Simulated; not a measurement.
The numbers below are computed, except where a source is named.
All-electron atom: Ds I in [Rn] 5f14 6d9 7s0.5 7p0.5 (fractional occupations, a model configuration).

Level of theory: scalar-relativistic Kohn-Sham, SCAN, spin-polarised, spherical densities, finite nucleus; open shells are filled with parallel spins first (spin-orbit coupling, left out, can overturn this in heavy ions); meta-GGA in the generalised Kohn-Sham scheme; Fermi nuclear charge, rms radius 6.05 fm (estimated from 0.836 A^(1/3) + 0.57 fm) (a radial shooting solver on a logarithmic mesh with Libxc functionals).

Energy parts (eV):
part                       energy
total                 -1215828.45
kinetic                1584251.86
electron-nucleus      -3218061.76
Hartree                 435947.26
exchange-correlation    -17965.80

Orbitals (lengths in bohr, moments of r in powers of bohr; r(max) is where P^2 peaks; r(90%) holds 90 % of the orbital's charge):
| orbital | occ. | eigenvalue (eV) | r(max) | r(90%) | <r> |
|---|---|---|---|---|---|
| 1s up | 1 | -183095.3 | 0.005533 | 0.0193 | 0.01015 |
| 1s down | 1 | -183095.3 | 0.005533 | 0.0193 | 0.01015 |
| 2s up | 1 | -36980.82 | 0.03553 | 0.0674 | 0.04260 |
| 2s down | 1 | -36980.80 | 0.03553 | 0.0674 | 0.04260 |
| 2p up | 3 | -28143.45 | 0.03263 | 0.0700 | 0.04255 |
| 2p down | 3 | -28143.43 | 0.03263 | 0.0700 | 0.04255 |
| 3s up | 1 | -9874.251 | 0.1025 | 0.164 | 0.1110 |
| 3s down | 1 | -9874.238 | 0.1025 | 0.164 | 0.1110 |
| 3p up | 3 | -7504.668 | 0.1104 | 0.180 | 0.1201 |
| 3p down | 3 | -7504.654 | 0.1104 | 0.180 | 0.1201 |
| 3d up | 5 | -6004.407 | 0.09155 | 0.171 | 0.1108 |
| 3d down | 5 | -6004.382 | 0.09155 | 0.171 | 0.1108 |
| 4s up | 1 | -2795.162 | 0.2274 | 0.339 | 0.2370 |
| 4s down | 1 | -2795.125 | 0.2274 | 0.339 | 0.2370 |
| 4p up | 3 | -2026.734 | 0.2528 | 0.381 | 0.2644 |
| 4p down | 3 | -2026.706 | 0.2528 | 0.381 | 0.2644 |
| 4d up | 5 | -1453.013 | 0.2556 | 0.402 | 0.2732 |
| 4d down | 5 | -1452.976 | 0.2556 | 0.402 | 0.2732 |
| 4f up | 7 | -913.4422 | 0.2162 | 0.396 | 0.2602 |
| 4f down | 7 | -913.4022 | 0.2162 | 0.396 | 0.2602 |
| 5s up | 1 | -707.2524 | 0.4549 | 0.661 | 0.4708 |
| 5s down | 1 | -707.1803 | 0.4549 | 0.661 | 0.4708 |
| 5p up | 3 | -454.3929 | 0.5190 | 0.765 | 0.5414 |
| 5p down | 3 | -454.3496 | 0.5190 | 0.765 | 0.5414 |
| 5d up | 5 | -247.0603 | 0.5708 | 0.882 | 0.6124 |
| 5d down | 5 | -247.0066 | 0.5709 | 0.882 | 0.6123 |
| 6s up | 1 | -118.5153 | 0.9141 | 1.38 | 0.9795 |
| 6s down | 1 | -118.1661 | 0.9139 | 1.38 | 0.9787 |
| 5f up | 7 | -57.2476 | 0.6381 | 1.14 | 0.7516 |
| 5f down | 7 | -57.1066 | 0.6379 | 1.14 | 0.7507 |
| 6p up | 3 | -54.0580 | 1.111 | 1.77 | 1.235 |
| 6p down | 3 | -53.5863 | 1.110 | 1.77 | 1.235 |
| 7s up | 0.5 | -9.7104 | 2.231 | 3.83 | 2.616 |
| 6d up | 5 | -7.3140 | 1.493 | 2.99 | 1.927 |
| 6d down | 4 | -6.5993 | 1.489 | 2.93 | 1.899 |
| 7p up | 0.5 | -1.6824 | 3.356 | 7.03 | 4.478 |

The highest occupied level is 7p up at -1.682 eV. Summed over all electrons, <r^2> = 85.96 bohr^2, which gives a Langevin (diamagnetic) susceptibility term of -68.1 x 10^-6 cm^3/mol. Spin moment in Bohr magnetons: 2. The spin density at the nucleus is 605.8 e/bohr^3 (1s 1.4, 2s 0.3, 3s 2.0, 4s 4.7, 5s 5.5, 6s -34.9, 7s 626.9). The electron density at the nucleus is 3.361e+07 e/bohr^3 (large components only).

Empty levels of this run are not shown, since the potential may be unsettled where no density lies.

The calculation behind this took 0.33 s (wall time) on one thread (processor not recorded).
